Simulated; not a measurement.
The californium ion Cf9+, configuration [Hg] 5f7 6p2.

Method: scalar-relativistic Kohn-Sham, PBEsol, spin-polarised, spherical densities, finite nucleus; open shells are filled with parallel spins first (spin-orbit coupling, left out, can overturn this in heavy ions); Fermi nuclear charge, rms radius 5.84 fm (estimated from 0.836 A^(1/3) + 0.57 fm); computed with a radial shooting solver on a logarithmic mesh with Libxc functionals.

Energy parts (eV):
part                       energy
total                  -894830.51
kinetic                1081637.03
electron-nucleus      -2280293.42
Hartree                 317912.33
exchange-correlation    -14086.45

Orbitals (lengths in bohr, moments of r in powers of bohr; <r^-3> diverges for s and p1/2):
orbital  occ.  eigenvalue (eV)      <r^2>  <r^-3>
1s up       1        -135581.9  0.0002181       -
1s down     1        -135581.8  0.0002181       -
2s up       1        -26097.57   0.003229       -
2s down     1        -26097.45   0.003229       -
2p up       3        -21202.75   0.002992   62430
2p down     3        -21202.60   0.002992   62430
3s up       1        -6823.086    0.02070       -
3s down     1        -6821.867    0.02070       -
3p up       3        -5483.869    0.02279   15520
3p down     3        -5482.580    0.02279   15530
3d up       5        -4430.340    0.01909    1622
3d down     5        -4429.298    0.01908    1623
4s up       1        -1900.821    0.09421       -
4s down     1        -1899.939    0.09422       -
4p up       3        -1464.193     0.1119    4224
4p down     3        -1463.402     0.1119    4223
4d up       5        -1063.242     0.1212   407.5
4d down     5        -1062.363     0.1211   407.4
4f up       7        -652.7474     0.1158   93.49
4f down     7        -651.4836     0.1156   93.49
5s up       1        -538.5588     0.3874       -
5s down     1        -534.7570     0.3852       -
5p up       3        -399.1096     0.4958    1078
5p down     3        -394.3976     0.4921    1090
5d up       5        -262.4487     0.6598   88.18
5d down     5        -256.8661     0.6529   89.58
6s up       1        -182.3659      1.612       -
6s down     1        -175.3363      1.625       -
6p up       2        -142.4399      2.176   245.7
6p down     0        -135.9789      2.231   237.5
5f up       7        -134.5185      1.122   12.70
5f down     0        -127.9879      1.119   12.96

The highest occupied level is 5f up at -134.52 eV. The configuration is held as typed, so some empty levels lie below it. The spin density at the nucleus is -108.2 e/bohr^3 (1s -6.7, 2s -3.7, 3s -32.5, 4s 30.5, 5s -116.3, 6s 20.6). Spin moment in Bohr magnetons: 9.

The run behind this took 0.29 s of wall time on one thread (processor not recorded).
